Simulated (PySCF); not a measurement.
NICS in rings of unrelated molecules.

NICS = −σ at a ghost point: NICS(0) at the centroid of the ring atoms, NICS(1) 1 Å to either side along the normal of their mean plane, zz for the tensor component along that normal. Level: GIAO PBE0/pcSseg-1 (PySCF, non-relativistic, gas phase) on the GFN2-xTB geometries, one conformer each. Atom numbers follow the mapped SMILES.

**Question.** Order these rings by mean NICS(1)zz, lowest (most negative) first (ppm).
A. ring C2–C3–C4–C5–C7–C8 in `[O-:1][c:2]1[cH:3][cH:4][c:5]([F:6])[cH:7][cH:8]1` (charge -1)
B. ring C2–C3–C4–C5–C6–C8 in `[CH2:1]=[C:2]1[CH2:3][CH2:4][CH2:5][C@H:6]([Cl:7])[CH2:8]1`
C. ring C4–O5–C6–C7–C8 in `[OH:1][SiH:2]([OH:3])[c:4]1[o:5][cH:6][cH:7][c:8]1[F:9]`

**Answer.** C (-25.5), A (-17.3), B (2.3).

```json
{"SMILES": "O[SiH](O)c1occc1F", "ring": "5-membered ring with O; formal bonds all aromatic", "NICS(0)": "-13.9", "NICS(1)": "-10.4", "NICS(1)zz": "-25.5", "HOMA": "0.52", "rms pucker (Å)": "0.00", "ring atoms with four or more neighbours": "0"}
{"SMILES": "[O-]c1ccc(F)cc1", "ring": "6-membered carbocycle; formal bonds all aromatic", "NICS(0)": "-6.9", "NICS(1)": "-7.8", "NICS(1)zz": "-17.3", "HOMA": "0.80", "rms pucker (Å)": "0.00", "ring atoms with four or more neighbours": "0"}
{"SMILES": "C=C1CCC[C@H](Cl)C1", "ring": "6-membered carbocycle; formal bonds all single", "NICS(0)": "-2.9", "NICS(1)": "-2.9", "NICS(1)zz": "2.3", "HOMA": "–", "rms pucker (Å)": "0.24", "ring atoms with four or more neighbours": "5"}
```

NICS(0) gives the same order. The isotropic NICS(1) gives the same order. HOMA uses Krygowski's 1993 parameters; it is left out where a ring has a four-coordinate atom, a triple bond, no multiple bond or a kind of bond without parameters. NICS(1) and NICS(1)zz are means over the two faces.

Cost: 3 timed runs behind this (PBE0/pcSseg-1 NMR shielding; inputs of 12 to 19 atoms) took 26 to 63 s of wall time each, on one thread of Arm Neoverse V1 (where recorded). Some machines were shared, so the times are rough.
